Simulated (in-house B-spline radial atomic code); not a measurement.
Inner levels of hassium as electrons are removed. A shift is the extra binding of the orbital against the neutral atom ([Rn] 5f14 6d3/2(4) 6d5/2(2) 7s2). The density at the nucleus is averaged over the nuclear charge. Computed with an all-electron radial atomic-structure program (B-spline basis): Dirac-Hartree-Fock, jj configuration that fills j = l - 1/2 first, finite nuclei.

A number in brackets counts the electrons of a j subshell.

```csv
ion,configuration,shift of 4p3/2 (eV),shift of 3s1/2 (eV),shift of 5s1/2 (eV),radius of 4p3/2 (bohr),radius of 3s1/2 (bohr),radius of 5s1/2 (bohr),Σ<r²> (bohr²),change of density at nucleus (bohr⁻³)
Hs10+,[Rn] 5f5/2(6) 5f7/2(6),162.78,164.04,160.65,0.28121,0.11381,0.49031,29.478,1045.5
Hs11+,[Rn] 5f5/2(6) 5f7/2(5),192.25,194.08,189.12,0.28116,0.11381,0.48969,28.115,1902.7
Hs12+,[Rn] 5f5/2(6) 5f7/2(4),?,?,?,?,?,?,?,?
Hs13+,[Rn] 5f5/2(6) 5f7/2(3),254.09,257.39,248.51,0.28105,0.11381,0.48829,25.645,3744.6
Hs14+,[Rn] 5f5/2(6) 5f7/2(2),?,?,?,?,?,?,?,?
Hs15+,[Rn] 5f5/2(6) 5f7/2(1),319.63,324.84,310.93,0.2809,0.11381,0.48669,23.454,5752.6
Hs16+,[Rn] 5f5/2(6),353.72,360.06,343.22,0.28081,0.11381,0.48582,22.445,6817.8
```

Q: Fill in the row of Hs12+.

A: shift of 4p3/2 (eV): 222.7; shift of 3s1/2 (eV): 225.21; shift of 5s1/2 (eV): 218.42; radius of 4p3/2 (bohr): 0.28111; radius of 3s1/2 (bohr): 0.11381; radius of 5s1/2 (bohr): 0.48901; Σ<r²> (bohr²): 26.841; change of density at nucleus (bohr⁻³): 2802.6.

Q: Fill in the row of Hs14+.

A: shift of 4p3/2 (eV): 286.41; shift of 3s1/2 (eV): 290.61; shift of 5s1/2 (eV): 279.36; radius of 4p3/2 (bohr): 0.28098; radius of 3s1/2 (bohr): 0.11381; radius of 5s1/2 (bohr): 0.48751; Σ<r²> (bohr²): 24.519; change of density at nucleus (bohr⁻³): 4728.1.

Cost: 8 timed runs behind this took 1.1 to 2.5 s of wall time each (median 1.6 s), on one thread (processor not recorded).
